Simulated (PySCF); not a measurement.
## Finite-field polarisability of I²⁺ (iodine, charge +2)

[Kr] 4d10 5s2 5p3, high-spin 4S determinant. Calculation: PySCF 2.14, in def2-QZVPPD with the def2 core potential (28 electrons) (8s7p5d4f1g, 91 functions); scalar relativity through the core potential. Frozen: 4s2 4p6 4d10. Energy changes in a uniform field (μhartree):

| axis | F (au) | HF | MP2 | CCSD | CCSD(T) |
| --- | --- | --- | --- | --- | --- |
| x | 0.0038 | -101.107 | -100.084 | -100.286 | -100.290 |
| x | 0.0076 | -404.467 | -400.379 | -401.190 | -401.205 |

Derive α along x at CCSD(T) from the two fields.

With ΔE = −αF²/2 − γF⁴/24, α = −(16 ΔE(F) − ΔE(2F))/(6F²) = 13.89 bohr³.

And the mean polarisability at each level?

HF 14.00, MP2 13.86, CCSD 13.89, CCSD(T) 13.89 bohr³.
